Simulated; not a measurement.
Reactions of CH₆FGeN, SMILES `[CH3][GeH]([NH2])[F]`.

Gas-phase electronic energies from the program, PBE0-D4/def2-TZVP geometries. CCSD(T)/CBS adds triple-zeta CCSD(T) − MP2 to the extrapolated MP2 energy (def2 sets, frozen cores). This one scheme is used for every species. DFT in def2-TZVPP. B3LYP here is the variant with VWN-RPA as its local correlation; programs differ in this. Elements past krypton have def2 core potentials. For Ge, Li, Sn, W outer-core shells are correlated without core-valence functions, which leaves a few kJ/mol of doubt a bond. Scalar relativity is left out up to krypton. Each species was taken in one conformer, which may not be the lowest.

```tsv
reaction	CCSD(T)/CBS(def2) (eV)
`[CH3][GeH]([NH2])[F]` + `[Li][O]C` → `C[O][Ge]([CH3])([NH2])[F]` + `[LiH]`	1.04
`[CH3][GeH]([NH2])[F]` + `CSC(C)C` → `C[S][GeH]([NH2])[F]` + `CC(C)C`	?
`[CH3][GeH]([NH2])[F]` + `[CH3][SnH]([NH2])[OH]` → `C[O][SnH]([CH3])[NH2]` + `[NH2][GeH2][F]`	1.08
`[CH3][GeH]([NH2])[F]` + `BC#N` → `[BH2][GeH]([CH3])[F]` + `N#CN`	1.42
`[CH3][GeH]([NH2])[F]` + `Cl[C@@H]1[SiH2][C@H]1Cl` → `[NH2][GeH]([F])[Cl]` + `C[C@H]1[SiH2][C@@H]1Cl`	-1.11
`[CH3][GeH]([NH2])[F]` + `FBS` → `[CH3][GeH2][F]` + `NB(F)S`	-0.81
`[CH3][GeH]([NH2])[F]` + `[O]=[W]([OH])([F])=[S]` → `[CH3][GeH]([NH2])[OH]` + `[O]=[W]([F])([F])=[S]`	?
`[CH3][GeH]([NH2])[F]` + `OBN([SiH3])[SiH3]` → `[NH2][GeH]([OH])[F]` + `CBN([SiH3])[SiH3]`	0.90
`[CH3][GeH]([NH2])[F]` + `[F][Sn]([F])([F])[SH]` → `[CH3][Ge]([NH2])([F])[SH]` + `[F][SnH]([F])[F]`	0.08
`[CH3][GeH]([NH2])[F]` + `NCBO` → `COBCN` + `[NH2][GeH2][F]`	?
```

(1) Fill in the missing values. (An estimate is asked.)

Largest T1 diagnostic: 0.023, for `[O]=[W]([OH])([F])=[S]`.

Results:

(1) The calculation gave: `[CH3][GeH]([NH2])[F]` + `CSC(C)C` → `C[S][GeH]([NH2])[F]` + `CC(C)C`: -0.50 eV; `[CH3][GeH]([NH2])[F]` + `[O]=[W]([OH])([F])=[S]` → `[CH3][GeH]([NH2])[OH]` + `[O]=[W]([F])([F])=[S]`: +0.32 eV; `[CH3][GeH]([NH2])[F]` + `NCBO` → `COBCN` + `[NH2][GeH2][F]`: +1.17 eV.

Wall times of runs on species here (2 to 15 atoms): PBE0-D4/def2-TZVPP single point (30 runs), 0.2 to 9.5 s each on 2 to 4 threads, plus one NVIDIA H100 GPU for 3 of the runs; PBE0-D4/def2-TZVP vibrational analysis (19 runs), 1.3 s to 11 min each on 2 to 4 threads, plus one NVIDIA H100 GPU for one of the runs. They ran on various AMD EPYC, Arm Neoverse and Intel Xeon processors (where recorded). Some hosts and some GPUs were shared, so the times are rough. The program was a development build.
